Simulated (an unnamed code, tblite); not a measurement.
Removing and adding an electron: Cu(C2H4)Me (C3H7Cu). The state is a singlet with charge 0. Geometry: PBE-D4/def2-SVP. The unnamed code, gas phase; energy differences of separate SCF runs; the oxidised species was run as a doublet alone; the reduced species was run as a doublet alone.

```
atom   x (Å)   y (Å)   z (Å)
 Cu1   0.188  -0.209   0.094
  C2  -1.435   0.638  -0.910
  C3  -0.755   1.618  -0.217
  H4  -1.237   0.447  -1.978
  H5  -2.322   0.141  -0.482
  H6  -1.077   1.940   0.788
  H7   0.008   2.245  -0.709
  C8   1.458  -1.493   0.754
  H9   1.419  -1.596   1.860
 H10   2.502  -1.232   0.474
 H11   1.250  -2.499   0.325
```

The xTB rows come from tblite.

```json
{"level": "GFN1-xTB", "−HOMO (eV)": "10.24", "vertical IE (eV)": "13.33", "−LUMO (eV)": "8.34", "vertical EA (eV)": "5.05", "HOMO–LUMO gap (eV)": "1.90", "IE − EA (eV)": "8.28", "remarks": "–"}
{"level": "GFN2-xTB", "−HOMO (eV)": "9.03", "vertical IE (eV)": "12.34", "−LUMO (eV)": "7.30", "vertical EA (eV)": "3.79", "HOMO–LUMO gap (eV)": "1.73", "IE − EA (eV)": "8.55", "remarks": "–"}
{"level": "PBE-D4/def2-TZVP", "−HOMO (eV)": "5.01", "vertical IE (eV)": "8.18", "−LUMO (eV)": "2.54", "vertical EA (eV)": "–", "HOMO–LUMO gap (eV)": "2.47", "IE − EA (eV)": "–", "remarks": "–"}
{"level": "PBE-D4/def2-TZVPD", "−HOMO (eV)": "5.04", "vertical IE (eV)": "–", "−LUMO (eV)": "2.59", "vertical EA (eV)": "-0.12", "HOMO–LUMO gap (eV)": "2.45", "IE − EA (eV)": "–", "remarks": "HOMO above zero (-1 doublet)"}
{"level": "r2SCAN-D4/def2-TZVP", "−HOMO (eV)": "5.09", "vertical IE (eV)": "8.05", "−LUMO (eV)": "2.40", "vertical EA (eV)": "–", "HOMO–LUMO gap (eV)": "2.70", "IE − EA (eV)": "–", "remarks": "–"}
{"level": "r2SCAN-D4/def2-TZVPD", "−HOMO (eV)": "5.11", "vertical IE (eV)": "–", "−LUMO (eV)": "2.43", "vertical EA (eV)": "-0.15", "HOMO–LUMO gap (eV)": "2.68", "IE − EA (eV)": "–", "remarks": "HOMO above zero (-1 doublet)"}
{"level": "PBE0-D4/def2-TZVP", "−HOMO (eV)": "6.01", "vertical IE (eV)": "8.02", "−LUMO (eV)": "1.63", "vertical EA (eV)": "–", "HOMO–LUMO gap (eV)": "4.38", "IE − EA (eV)": "–", "remarks": "–"}
{"level": "PBE0-D4/def2-TZVPD", "−HOMO (eV)": "6.03", "vertical IE (eV)": "–", "−LUMO (eV)": "1.68", "vertical EA (eV)": "-0.13", "HOMO–LUMO gap (eV)": "4.35", "IE − EA (eV)": "–", "remarks": "HOMO above zero (-1 doublet)"}
```

   A HOMO above zero means that the electron is unbound at that level or that self-interaction error raises the level; the energy of removing that electron tells which. Raw xTB energy differences between charge states are shifted by several eV; the methods need an empirical correction for them. A negative affinity means that the extra electron isn't bound; its size then hangs on the basis.

Wall-clock times with 11 atoms in the input: PBE-D4/def2-TZVP single point in the unnamed code (2 runs), 2.8 to 3.4 s each on 4 threads; PBE-D4/def2-TZVPD single point in the unnamed code (2 runs), 3.7 to 6.5 s each on 4 threads; PBE0-D4/def2-TZVP single point in the unnamed code (2 runs), 5.5 to 6.5 s each on 4 threads; r2SCAN-D4/def2-TZVP single point in the unnamed code (2 runs), 4.8 to 7.5 s each on 4 threads; PBE0-D4/def2-TZVPD single point in the unnamed code (2 runs), 6 to 9.5 s each on 4 threads; r2SCAN-D4/def2-TZVPD single point in the unnamed code (2 runs), 6.5 to 14 s each on 4 threads. They ran on Arm Neoverse V1. The times give a sense of scale, and aren't a controlled comparison. The hosts were shared with other jobs. The unnamed code was a development build.
